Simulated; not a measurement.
Reaction (atomization): `FC1[SiH2]C[SiH2]1` → 2 C• + F• + 7 H• + 2 Si•

Calculated with an electronic-structure code (gas phase, PBE0-D4/def2-TZVP geometries, no zero-point term in ΔE). CCSD(T)/CBS adds triple-zeta CCSD(T) − MP2 to the extrapolated MP2 energy (def2 sets, frozen cores). This one scheme is used for every species, atoms too. Functionals use def2-TZVPP. B3LYP here is the variant with VWN-RPA as its local correlation; programs differ in this. No spin–orbit coupling; open shells (•) take unrestricted orbitals. Spin–orbit coupling would lower the free atoms: a little for C, F, Si.

Task: What is ΔE at CCSD(T)/CBS? (Best estimate.)

Result: the program gave: +43.63 eV.

Task: What do these levels give: r2SCAN-D4, B3LYP-D4, ωB97X-V, SCS-MP2/def2-TZVPP, CCSD(T)/def2-TZVPP, HF/CBS(def2)? (Estimate.)

Result: the program gave: r2SCAN-D4 43.75, B3LYP-D4 43.50, ωB97X-V 43.92, SCS-MP2/def2-TZVPP 42.85, CCSD(T)/def2-TZVPP 42.48, HF/CBS(def2) 32.42 eV.

Largest T1 diagnostic among the species: 0.012.

The D4 term adds +0.48 eV with B3LYP and +0.25 eV with PBE0; it sums over pairs of atoms, weighted by their polarisabilities, and B3LYP, whose exchange is more repulsive, gets the larger term. In def2-TZVPP, CCSD(T) changes the Hartree–Fock value by +10.14 eV (the triples alone add +0.58 eV) and MP2 changes it by +10.60 eV; breaking electron pairs costs correlation energy, which Hartree–Fock lacks. From PBE to PBE0 (25 % exact exchange), in def2-TZVPP and without D4, ΔE moves by −0.45 eV: exact exchange takes away binding that semilocal exchange gives to molecules.

For atomizations the MP2-based limit and the directly extrapolated one differ by several kJ/mol either way, and by 10 to 25 for some Ge, Se and Sn compounds, so smaller differences from it don't rank the levels.

Wall times of runs on species here (12 atoms): PBE0-D4/def2-TZVPP single point, 2 s; r2SCAN-D4/def2-TZVPP single point, 2.5 s; B3LYP-D4/def2-TZVPP single point, 3.2 s; wB97X-V/def2-TZVPP single point, 4.1 s; PBE0-D4/def2-TZVP relaxation, 13 s; CCSD(T)/def2-TZVPP single point, 48 s. They ran on 4 threads of Intel Xeon 6975P-C. The hosts were shared, and the program was a development build.
